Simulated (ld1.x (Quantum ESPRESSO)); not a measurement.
**PBE ultrasoft dataset for erbium, scalar-relativistic all-electron reference.**

ld1.x (Quantum ESPRESSO) 7.5 input, shortened:

```
&input
   title='Er', zed=68., rel=1, dft='PBE', iswitch=3,
   config='[Xe] 4f12 5d0 6s1 6p1'
 /
 &inputp
   pseudotype=3, tm=.true., lloc=-2, rcloc=1.10,
   nlcc=.true., new_core_ps=.true.
 /
8
5S  1  0   2.00   0.00  2.15  2.50  0.0
6S  2  0   1.00   0.00  2.15  2.50  0.0
5P  2  1   6.00   0.00  1.95  2.25  0.0
6P  3  1   1.00   0.00  1.95  2.25  0.0
5D  3  2   0.00   0.00  3.30  3.60  0.0
5D  3  2   0.00   1.15  3.30  3.60  0.0
4F  4  3  12.00   0.00  1.05  1.35  0.0
4F  4  3   0.00   3.40  1.05  1.35  0.0
 &test
   configts(1)='4f12 5s2 5p6 5d0 6s1 6p1'
 /
```

All-electron outer shells of the reference configuration (PBE, scalar-relativistic, ld1.x):

```
shell  level (eV)  outermost node (bohr)  outermost maximum (bohr)
   4p     -316.05                   0.27                      0.49
   4d     -166.85                   0.25                      0.51
   5s      -53.42                   0.60                      1.11
   5p      -27.93                   0.65                      1.28
   6s       -4.68                   1.51                      3.30
   4f       -4.64                      –                      0.51
   5d       -1.97                   0.73                      2.02
   6p       -1.79                   1.86                      4.62
```

(1) Is a potential produced?

Answers

(1) No. ld1.x (Quantum ESPRESSO) 7.5 stopped with "run_pseudo: Errors in PS-KS equation": the pseudo-atom solver did not find the valence states with the expected number of nodes, which is the usual sign of a ghost state. Before that it printed "Warning: n=2, l=0 expected 1 nodes, found 2".

The run behind this lasted 1.7 s of wall time on one thread (processor not recorded).
